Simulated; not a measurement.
Al2Cl6, singlet, at a GFN2-xTB geometry (such geometries of metal compounds can be far from the true shape), atoms displaced at random by about 0.1 Å a coordinate. Base run: HF/STO-3G.

The input:
Input:
```yaml
crystal:
  periodic: [false, false, false]
  atoms:
    - {symbol: Al, position_ang: [1.52791492, 0.09037856, 0.02583872]}
    - {symbol: Al, position_ang: [-1.81229173, -0.20070278, -0.08504022]}
    - {symbol: Cl, position_ang: [-0.06349918, 1.36317380, 0.18479475]}
    - {symbol: Cl, position_ang: [2.55888503, 0.01492678, 1.94007540]}
    - {symbol: Cl, position_ang: [2.40438780, -0.08398270, -1.83673054]}
    - {symbol: Cl, position_ang: [-0.05453245, -1.57560976, -0.35884307]}
    - {symbol: Cl, position_ang: [-2.52991823, 0.23445512, 1.70431254]}
    - {symbol: Cl, position_ang: [-2.43601899, 0.27656269, -1.75819703]}
basis:
  gaussian:
    orbitals: STO-3G
hamiltonian:
  xc: hf
relax: {}
```

Variants of this job, named by their change:

```
change                          ΔE vs base (kcal/mol)  optimiser steps  core-seconds (rough)
------------------------------  ---------------------  ---------------  --------------------
base                                            0.000                6                    30
relax = f_tol: 0.05                             0.001                5                    30
relax = f_tol: 0.1                              0.007                4                    20
relax = f_tol: 0.002                            0.000                6                    30
relax = escape_saddle: false                    0.000                6                    30
relax = max_displacement: 0.5                   0.000                6                    30
relax = max_displacement: 0.02                  0.001               21                    80
```
